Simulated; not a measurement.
Species: the plutonium ion Pu45+. Configuration: [Kr] 4d10 4f3 (the NIST ground configuration). All-electron calculation, scalar-relativistic Kohn-Sham, exchange-only LDA, spin-polarised, spherical densities, point nucleus; open shells are filled with parallel spins first (spin-orbit coupling, left out, can overturn this in heavy ions). Program: a radial shooting solver on a logarithmic mesh with Libxc functionals.

Normalised radial functions P(r) = r R(r), r in bohr:

```
   r/bohr * 4s up, o 4f down (the largest magnitude, 2.19, reaches the edge; | marks zero, & curves that meet)
 0.001005                             o   *
 0.001142                             o   *
 0.001298                             o    *
 0.001475                             o    *
 0.001676                             o     *
 0.001905                             o     *
 0.002165                             o     *
 0.002461                             o      *
 0.002797                             o      *
 0.003154                             o      *
 0.003585                             o      *
 0.004074                             o       *
  0.00463                             o       *
 0.005263                             o       *
 0.005981                             o       *
 0.006798                             o      *
 0.007726                             o      *
 0.008781                             o     *
 0.009901                             o    *
  0.01125                             o   *
  0.01279                             o *
  0.01454                             &
  0.01652                           * o
  0.01878                         *   o
  0.02134                       *     o
  0.02426                     *       o
  0.02757                   *         o
  0.03108                  *          o
  0.03533                 *           |o
  0.04015                  *          |o
  0.04563                    *        |o
  0.05186                       *     | o
  0.05895                           * | o
    0.067                             |  &
  0.07614                             |    o  *
  0.08654                             |     o      *
  0.09758                             |       o       *
   0.1109                             |         o      *
    0.126                             |            o *
   0.1433                             |        *      o
   0.1628                             |*                 o
   0.1851                     *       |                    o
   0.2103            *                |                      o
    0.239     *                       |                       o
   0.2717  *                          |                       o
   0.3063  *                          |                      o
   0.3482     *                       |                   o
   0.3957           *                 |                o
   0.4497                 *           |            o
   0.5111                      *      |        o
   0.5809                         *   |     o
   0.6603                           * |  o
   0.7504                            *| o
   0.8529                             *o
   0.9616                             &
    1.093                             &
    1.242                             &
    1.412                             &
    1.605                             &
```

4s up: eigenvalue -3299.6 eV, 3 radial nodes at r = 0.0148, 0.0620, 0.166 bohr, <r> = 0.295 bohr, 90 % of the charge inside 0.419 bohr. 4f down (empty): eigenvalue -2189.4 eV, 0 radial nodes, <r> = 0.292 bohr, 90 % of the charge inside 0.436 bohr.

Timing: the calculation behind this took 0.23 s on one thread (processor not recorded).
